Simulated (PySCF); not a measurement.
Isomers of C7H11BO, from PBE0-D3(BJ)/def2-SVP geometry optimisation, gas phase (PySCF). One conformer each, no zero-point energy, no frequencies.

**Question.** Which is lowest in electronic energy at this level?
A. `[CH:1]#[C:2][C@H:3]1[CH2:4][CH2:5][CH2:6][B:7]1[O:8][CH3:9]` with C6–B7–O8–C9 4°, C2–C3–C4–C5 79°, C3–C4–C5–C6 42°, C4–C5–C6–B7 -30°, C5–C6–B7–O8 -173°: A = 2104, B = 1360, C = 982.8 MHz, dipole 2.24 D
B. `[CH:1]#[C:2][C@@H:3]1[BH:4][CH2:5][CH2:6][C@H:7]1[O:8][CH3:9]` with C6–C7–O8–C9 -77°, C2–C3–B4–C5 -146°, C3–B4–C5–C6 -11°, B4–C5–C6–C7 30°, C5–C6–C7–O8 -159°: A = 1856, B = 1563, C = 900.3 MHz, dipole 2.07 D
C. `[CH:1]#[C:2][C@@H:3]1[BH:4][CH2:5][CH2:6][C@@H:7]1[O:8][CH3:9]` with C6–C7–O8–C9 176°, C2–C3–B4–C5 -102°, C3–B4–C5–C6 9°, B4–C5–C6–C7 -28°, C5–C6–C7–O8 162°: A = 2196, B = 1527, C = 1115 MHz, dipole 0.86 D
D. `[CH3:1][CH2:2][CH2:3][BH:4][c:5]1[cH:6][cH:7][cH:8][o:9]1` with C1–C2–C3–B4 67°, C2–C3–B4–C5 -158°, C3–B4–C5–C6 -176°: A = 4748, B = 712.5, C = 679.0 MHz, dipole 1.61 D
E. `[CH:1]#[C:2][B:3]1[CH2:4][CH2:5][CH2:6][C@H:7]1[O:8][CH3:9]` with C6–C7–O8–C9 -68°, C2–B3–C4–C5 -172°, B3–C4–C5–C6 -30°, C4–C5–C6–C7 40°, C5–C6–C7–O8 -164°: A = 1830, B = 1435, C = 836.9 MHz, dipole 0.96 D

**Answer.** D. That is `CCCBC1=CC=CO1`, 3.7 kcal/mol below the next.

```json
{"SMILES": "CCCBc1ccco1", "mapped SMILES": "[CH3:1][CH2:2][CH2:3][BH:4][c:5]1[cH:6][cH:7][cH:8][o:9]1", "E (Eh)": "-372.72545", "relative (kcal/mol)": "0.0", "relative (kJ/mol)": "0.0", "dipole (D)": "1.61"}
{"SMILES": "C#C[C@H]1CCCB1OC", "mapped SMILES": "[CH:1]#[C:2][C@H:3]1[CH2:4][CH2:5][CH2:6][B:7]1[O:8][CH3:9]", "E (Eh)": "-372.71959", "relative (kcal/mol)": "3.7", "relative (kJ/mol)": "15.4", "dipole (D)": "2.24"}
{"SMILES": "C#CB1CCC[C@H]1OC", "mapped SMILES": "[CH:1]#[C:2][B:3]1[CH2:4][CH2:5][CH2:6][C@H:7]1[O:8][CH3:9]", "E (Eh)": "-372.66178", "relative (kcal/mol)": "39.9", "relative (kJ/mol)": "167.1", "dipole (D)": "0.96"}
{"SMILES": "C#C[C@@H]1BCC[C@@H]1OC", "mapped SMILES": "[CH:1]#[C:2][C@@H:3]1[BH:4][CH2:5][CH2:6][C@@H:7]1[O:8][CH3:9]", "E (Eh)": "-372.64388", "relative (kcal/mol)": "51.2", "relative (kJ/mol)": "214.2", "dipole (D)": "0.86"}
{"SMILES": "C#C[C@@H]1BCC[C@H]1OC", "mapped SMILES": "[CH:1]#[C:2][C@@H:3]1[BH:4][CH2:5][CH2:6][C@H:7]1[O:8][CH3:9]", "E (Eh)": "-372.64213", "relative (kcal/mol)": "52.3", "relative (kJ/mol)": "218.8", "dipole (D)": "2.07"}
```

As drawn, the lowest has an aromatic ring, which the highest lacks; the highest has a C≡C bond, which the lowest lacks.

Run times: 5 timed runs behind this (PBE0-D3(BJ)/def2-SVP geometry optimisation; inputs of 20 atoms) needed 1.9 to 4.8 min of wall time each (median 4.2 min), on one thread of Arm Neoverse N1 or Arm Neoverse V1. The hosts were shared with other jobs.
